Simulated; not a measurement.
Reactions of C5H11F2Ga, SMILES `CC(C)(C)[CH2][Ga]([F])[F]`.

Computed with an electronic-structure code on PBE0-D4/def2-TZVP structures; ΔE is electronic, products minus reactants. CCSD(T)/CBS adds triple-zeta CCSD(T) − MP2 to the extrapolated MP2 energy (def2 sets, frozen cores). This one scheme is used for every species. def2 core potentials past Kr. For Br, Ga, I, Se outer-core shells are correlated without core-valence functions, which leaves a few kJ/mol of doubt a bond. Scalar relativity is left out up to krypton. Each species was taken in one conformer, which may not be the lowest.

| reaction | CCSD/CBS(def2) (kcal/mol) |
| --- | --- |
| `CC(C)(C)[CH2][Ga]([F])[F]` + silanol → `[F][Ga]([F])[O][SiH3]` + `CC(C)(C)C` | -12.1 |
| `CC(C)(C)[CH2][Ga]([F])[F]` + H₂O → `[OH][Ga]([F])[F]` + `CC(C)(C)C` | -8.5 |
| `CC(C)(C)[CH2][Ga]([F])[F]` + H₂S → `[F][Ga]([F])[SH]` + `CC(C)(C)C` | -18.2 |
| `CC(C)(C)[CH2][Ga]([F])[F]` + HI → `[F][Ga]([F])[I]` + `CC(C)(C)C` | -26.6 |
| `CC(C)(C)[CH2][Ga]([F])[F]` + `[SiH3][SeH]` → `[F][Ga]([F])[SeH]` + `CC(C)(C)C[SiH3]` | -4.1 |
| `CC(C)(C)[CH2][Ga]([F])[F]` + H₂S → `CC(C)(C)CS` + `[F][GaH][F]` | 13.2 |
| `CC(C)(C)[CH2][Ga]([F])[F]` + `C#CCCCC` → `C#[C][Ga]([F])[F]` + `CCCCCC(C)(C)C` | 1.3 |
| `CC(C)(C)[CH2][Ga]([F])[F]` + HBr → `[F][Ga]([F])[Br]` + `CC(C)(C)C` | -24.8 |
| `CC(C)(C)[CH2][Ga]([F])[F]` + HBr → `CC(C)(C)Br` + `[CH3][Ga]([F])[F]` | -1.2 |
| `CC(C)(C)[CH2][Ga]([F])[F]` + `CC(C)C=O` → `CC(C)C(=O)C(C)(C)C` + `[CH3][Ga]([F])[F]` | -5.7 |

(1) Give the CCSD(T)/CBS values in the same order. (Best estimate.)

Largest T1 diagnostic: 0.015, for `[F][GaH][F]`.

## Answers

(1) The calculation gave: -11.1, -7.7, -17.7, -25.8, -4.0, 13.2, 1.3, -23.9, -1.1, -6.0 kcal/mol.

Wall times of runs on species here (2 to 29 atoms): PBE0-D4/def2-TZVP relaxation (24 runs), 0.6 to 38 s each on 2 to 4 threads, plus one NVIDIA H100 GPU for 8 of the runs; PBE0-D4/def2-TZVP vibrational analysis (18 runs), 0.8 s to 3.6 min each on 2 to 4 threads, plus one NVIDIA H100 GPU for 2 of the runs. They ran on various AMD EPYC, Arm Neoverse and Intel Xeon processors (where recorded). Some hosts and some GPUs were shared with other jobs. The program was a development build.
